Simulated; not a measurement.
Values are calculated unless marked as measured or tabulated.
All-electron atom: neutral hydrogen in 1s1.

Level of theory: scalar-relativistic Kohn-Sham, B86b exchange with PBE correlation, spin-polarised, spherical densities, finite nucleus; open shells are filled with parallel spins first; Gaussian nuclear charge, rms radius 0.8783 fm (a radial shooting solver on a logarithmic mesh with Libxc functionals).

Energy parts (Ry):
total: -1.00585
kinetic: 0.99551
electron-nucleus: -1.99430
Hartree: 0.61556
exchange-correlation: -0.62263

Orbitals (lengths in bohr, moments of r in powers of bohr; r(max) is where P^2 peaks):
orbital  occ.  eigenvalue (Ry)  r(max)    <r>
1s up       1         -0.56217  0.9800  1.536

The highest occupied level is 1s up at -7.649 eV. For comparison, the ionisation energy in NIST's Atomic Spectra Database is 13.598 eV (theoretical). In exact Kohn-Sham theory the highest level is minus the ionisation energy, but local and semilocal functionals leave it too shallow, through self-interaction and a potential that decays too fast; potentials with the right tail come closer. Spin moment in Bohr magnetons: 1. The electron density at the nucleus is 0.332 e/bohr^3 (large components only). Summed over all electrons, <r^2> = 3.214 bohr^2, which gives a Langevin (diamagnetic) susceptibility term of -2.55 x 10^-6 cm^3/mol. The density falls to 0.001 e/bohr^3 at r = 2.91 bohr. The spin density at the nucleus is 0.3320 e/bohr^3 (1s 0.3320).

Timing: the run behind this took 0.06 s (wall time) on one thread (processor not recorded).
